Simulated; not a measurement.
Isolated molecules relaxed with PBE0-D4/def2-TZVP; ΔE leaves out vibrations. CCSD(T)/CBS adds triple-zeta CCSD(T) − MP2 to the extrapolated MP2 energy (def2 sets, frozen cores). DFT in def2-TZVPP. B3LYP here is the variant with VWN-RPA as its local correlation; programs differ in this. For Se outer-core shells are correlated without core-valence functions, which leaves a few kJ/mol of doubt a bond. Scalar relativity is left out up to krypton. Each species was taken in one conformer, which may not be the lowest.

Consider the ligand exchange at the Si–Se bond: `C[Se][SiH2]O` + `O[Si](F)(Cl)Cl` → `O[SiH2]O[Si](F)(Cl)Cl` + `C[SeH]`.

| level | ΔE (kJ/mol) | difference from CCSD(T)/CBS |
| --- | --- | --- |
| PBE-D4 | -49.9 | 15.4 |
| r2SCAN-D4 | -62.1 | 3.2 |
| PBE0-D4 | -56.1 | 9.2 |
| B3LYP-D4 | -70.6 | -5.3 |
| ωB97X-V | -67.1 | -1.8 |
| ωB97M-V | -66.5 | -1.2 |
| B2PLYP | -70.2 | -4.9 |
| PBE | -49.3 | 16.0 |
| r2SCAN | -61.4 | 3.9 |
| PBE0 | -55.2 | 10.1 |
| B3LYP | -69.9 | -4.6 |
| HF/def2-TZVPP | -89.0 | -23.7 |
| MP2/def2-TZVPP | -65.8 | -0.5 |
| SCS-MP2/def2-TZVPP | -72.5 | -7.2 |
| CCSD/def2-TZVPP | -73.7 | -8.4 |
| CCSD(T)/def2-TZVPP | -70.1 | -4.8 |
| HF/def2-QZVPP | -91.7 | -26.4 |
| MP2/def2-QZVPP | -64.0 | 1.3 |
| SCS-MP2/def2-QZVPP | -70.9 | -5.6 |
| HF/CBS(def2) | -92.0 | -26.7 |
| MP2/CBS(def2) | -61.0 | 4.3 |
| CCSD/CBS(def2) | -68.9 | -3.6 |
| CCSD(T)/CBS | -65.3 | 0 |

Largest T1 diagnostic among the species: 0.011.

In def2-TZVPP, CCSD(T) changes the Hartree–Fock value by +18.9 kJ/mol (the triples alone add +3.6 kJ/mol) and MP2 changes it by +23.2 kJ/mol. From PBE to PBE0 (25 % exact exchange), in def2-TZVPP and without D4, ΔE moves by −5.9 kJ/mol.

CCSD(T)/CBS has its own doubt, a few kJ/mol and more with outer-core shells, so smaller differences from it don't rank the levels.

Wall-clock times of runs on species here (6 to 10 atoms): PBE-D4/def2-TZVPP single point (4 runs), 1.6 to 5.5 s each on 2 to 4 threads, plus one NVIDIA H100 GPU for one of the runs; PBE0-D4/def2-TZVP vibrational analysis (2 runs), 43 s to 1.9 min each on 2 threads. They ran on AMD EPYC 7R13 or Arm Neoverse V2 (where recorded). Some hosts and some GPUs were shared, so the times are rough. The program was a development build.
